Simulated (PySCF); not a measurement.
Isomers of C3H6S. All species are isolated molecules in the gas phase. One relaxed conformer stands for each flexible species; it need not be the lowest. Strings in code marks are SMILES.

The T1 excitation (TDA) from two functionals at the same geometries (PBE0-D3(BJ)/def2-TZVP), both in PySCF: PBE-D3(BJ)/def2-TZVP and PBE0-D3(BJ)/def2-TZVP. Excitations are Tamm–Dancoff values on a coarser integration grid. The basis has no diffuse functions, so Rydberg states are missing or too high.

```csv
species,PBE-D3(BJ)/def2-TZVP (eV),PBE0-D3(BJ)/def2-TZVP (eV)
`SC1CC1` (H–S–C–C torsion 37°),4.47,4.69
"`C=CCS` (C–C–C–S torsion -119°, C–C–S–H torsion 57°)",4.20,4.29
`CC(C)=S`,1.97,2.09
`C/C=C\S` (C–C–S–H torsion 0°),3.82,3.81
`CCC=S` (C–C–C–S torsion 120°),1.86,1.94
`C1CSC1`,3.87,4.04
```

Over these rows, drawn at random from the members with no instability flagged (it was tested for open shells, ions and some series alone), PBE minus PBE0-D3(BJ): mean -0.11 eV, from -0.21 eV to +0.01 eV.
